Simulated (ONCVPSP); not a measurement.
# Logarithmic derivatives: Si, ONCV

| Property | Result |
| --- | --- |
| Element | silicon |
| Generator | ONCVPSP 4.0.1 |
| Type | optimised norm-conserving Vanderbilt (ONCV) |
| Functional | PBE |
| Relativity | scalar-relativistic |
| Frozen core | [Ne] |
| Valence charge | 4 |
| Reference configuration | 3s2 3p2 |
| Partial waves | 3s: rc 1.70 bohr, ncon 4, nbas 8, qcut 4.9 1/bohr, 2 projectors, debl 1 Ha; 3p: rc 1.55 bohr, ncon 3, nbas 7, qcut 4.5 1/bohr, local; d scattering state at 0.11 Ha: rc 1.60 bohr, ncon 4, nbas 9, qcut 5.9 1/bohr, 2 projectors, debl 2.3 Ha |
| Local potential | the p channel |
| Core correction | polynomial model core, fcfact 0.55 |

The phase is arctan(r·R′/R) of the radial function R(r), unwrapped; energies in Ha, scanned from -2 to 5 Ha. A pole is an energy at which the radial function vanishes at the test radius. The pseudo phase is shifted by a multiple of π to meet the all-electron one at the reference energy, and phase errors are pseudo minus all-electron; the curves can meet again beyond the range given. Levels narrower than the energy grid can be missing from the lists of poles.

```
channel  radius (bohr)  reference energy (Ha)  poles, all-electron  poles, pseudo  unbroken range about the reference energy with phases within 0.05 rad  phase error 1 Ha above the reference energy (rad)
      s           1.73                  -0.40                 2.07           2.06                                                              below 4.1                                             +0.000
      p           1.58                  -0.15                 3.38           2.91                                                              below 3.1                                             -0.019
      d           1.63                   0.11                 2.88           2.88                                                        the whole range                                             +0.000
```

Phases in the p channel:

```
E (Ha)  all-electron  pseudo
 -1.98         1.093   1.062
 -1.80         1.053   1.025
 -1.62         1.006   0.980
 -1.44         0.949   0.926
 -1.26         0.881   0.860
 -1.08         0.795   0.778
 -0.90         0.689   0.674
 -0.72         0.552   0.542
 -0.54         0.381   0.374
 -0.36         0.170   0.168
 -0.18        -0.070  -0.070
  0.00        -0.318  -0.319
  0.18        -0.545  -0.549
  0.36        -0.736  -0.745
  0.54        -0.889  -0.902
  0.72        -1.009  -1.026
  0.90        -1.105  -1.124
  1.08        -1.181  -1.202
  1.26        -1.242  -1.266
  1.44        -1.294  -1.319
  1.62        -1.337  -1.364
  1.80        -1.374  -1.403
  1.98        -1.406  -1.437
  2.16        -1.434  -1.467
  2.34        -1.459  -1.495
  2.52        -1.482  -1.520
  2.70        -1.503  -1.544
  2.88        -1.522  -1.567
  3.06        -1.540  -1.589
  3.24        -1.558  -1.611
  3.42        -1.575  -1.633
  3.60        -1.591  -1.656
  3.78        -1.607  -1.680
  3.96        -1.623  -1.706
  4.14        -1.639  -1.734
  4.32        -1.656  -1.766
  4.50        -1.673  -1.803
  4.68        -1.692  -1.847
  4.86        -1.711  -1.901
```

Run time: the ONCVPSP run behind this took 2 s of wall time on one thread (processor not recorded).
